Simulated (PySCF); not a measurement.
# Ionisation energy of Np⁷⁴⁺ by level of theory

Np⁷⁴⁺ [Ar] 3d1 [3d3/2^1, M_J = 3/2] → Np⁷⁵⁺ [Ar], as a difference of total energies. All numbers are calculated (PySCF 2.14, the two-component X2C-1e Hamiltonian, in an uncontracted even-tempered set (15 s from 28 bohr⁻², ratio 2.8; 13 p from 37 bohr⁻², ratio 2.8; 8 d from 37 bohr⁻², ratio 2.8; 3 f from 110 bohr⁻², ratio 3)). Correlated levels: [Ne] frozen; the 72 highest virtual spinors dropped. "Screened" scales the spin-orbit matrix elements by Boettger's factors to mimic the two-electron term; Breit and QED terms are absent.

| method | ionisation energy (eV) |
| --- | --- |
| GHF (spin-free) | 9325.3 |
| GMP2 (spin-free) | 9324.9 |
| GHF (screened spin-orbit) | 9459.6 |
| GMP2 (screened spin-orbit) | 9459.3 |

Breit and QED terms and the two-electron picture change are absent.

The spin-free rows lack the spin-orbit shift.

For comparison: 9450 ± 90 eV (theoretical estimate listed by NIST; NIST Atomic Spectra Database, ionization energies).
